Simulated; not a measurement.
Values are calculated unless marked as measured or tabulated.
The lutetium ion Lu3+, 68 electrons, occupied as [Xe] 4f14 (the NIST ground configuration). Code: a radial shooting solver on a logarithmic mesh with Libxc functionals. Model: Dirac Kohn-Sham, LDA (Slater exchange, Perdew-Wang correlation), spin-unpolarised, spherical densities, finite nucleus; Fermi nuclear charge, rms radius 5.37 fm.

Unscreened Slater integrals over Kohn-Sham orbitals (cm^-1). Large and small components are both included. Empty in this configuration: 5d3/2.

integral          value
F0(4f7/2,4f7/2)  284270
F2(4f7/2,4f7/2)  133000
F4(4f7/2,4f7/2)   83037
F6(4f7/2,4f7/2)   59625
F0(4f7/2,4f5/2)  286900
F2(4f7/2,4f5/2)  134370
F4(4f7/2,4f5/2)   83921
G2(4f7/2,4f5/2)  133950
G4(4f7/2,4f5/2)   83669
G6(4f7/2,4f5/2)   60090
F0(4f7/2,5p3/2)  170720
F2(4f7/2,5p3/2)   55900
G2(4f7/2,5p3/2)   28192
G4(4f7/2,5p3/2)   21795
F0(4f7/2,5p1/2)  181900
G4(4f7/2,5p1/2)   26030
F0(4f7/2,5d3/2)  127120
F2(4f7/2,5d3/2)   30758
G3(4f7/2,5d3/2)   11888
G5(4f7/2,5d3/2)  8954.0
F0(4f5/2,4f5/2)  289590
F2(4f5/2,4f5/2)  135800
F4(4f5/2,4f5/2)   84847
F0(4f5/2,5p3/2)  171310
F2(4f5/2,5p3/2)   55291
G2(4f5/2,5p3/2)   27262
G4(4f5/2,5p3/2)   21187
F0(4f5/2,5p1/2)  182600
G2(4f5/2,5p1/2)   33170
F0(4f5/2,5d3/2)  127380
F2(4f5/2,5d3/2)   30219
G1(4f5/2,5d3/2)   14388
G3(4f5/2,5d3/2)   11426
F0(5p3/2,5p3/2)  140970
F2(5p3/2,5p3/2)   75883
F0(5p3/2,5p1/2)  146180
G2(5p3/2,5p1/2)   77367
F0(5p3/2,5d3/2)  114470
F2(5p3/2,5d3/2)   55815
G1(5p3/2,5d3/2)   66689
G3(5p3/2,5d3/2)   40957
F0(5p1/2,5p1/2)  152230
F0(5p1/2,5d3/2)  116900
G1(5p1/2,5d3/2)   61447
F0(5d3/2,5d3/2)   99519
F2(5d3/2,5d3/2)   52028

Run time: the calculation behind this took 0.2 s of wall time on one thread (processor not recorded).
